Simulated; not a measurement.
The multiplicity is imposed and other spin states were not computed.

Cartesian coordinates (Å):
```xyz
9

Au    -0.0968    -0.0061    -0.0532
C      1.9051    -0.5395     0.7715
C      1.6104     0.7582     1.1605
H      1.7210    -1.3922     1.4460
H      2.5358    -0.7406    -0.1104
H      1.9990     1.6237     0.5984
H      1.1842     0.9721     2.1548
C     -1.8295    -0.1140    -1.0054
N     -2.8600    -0.1780    -1.5715
```
Charge 0, spin multiplicity 1.

Computed with frozen-core CCSD(T)/def2-TZVPP // PBE-D3(BJ)/def2-SVP run with an electronic-structure code.

```
Item                           Result
----------------------  -------------
HF energy               -305.22440 Ha
MP2 correlation energy    -1.32927 Ha
```

Question: Estimate the CCSD correlation energy, the (T) correction, the total energy and the T1 diagnostic.

Answer: 
```yaml
CCSD correlation energy: -1.29010 Ha
"(T) correction": -0.06125 Ha
CCSD(T) total energy: -306.57574 Ha
T1 diagnostic: 0.015
```
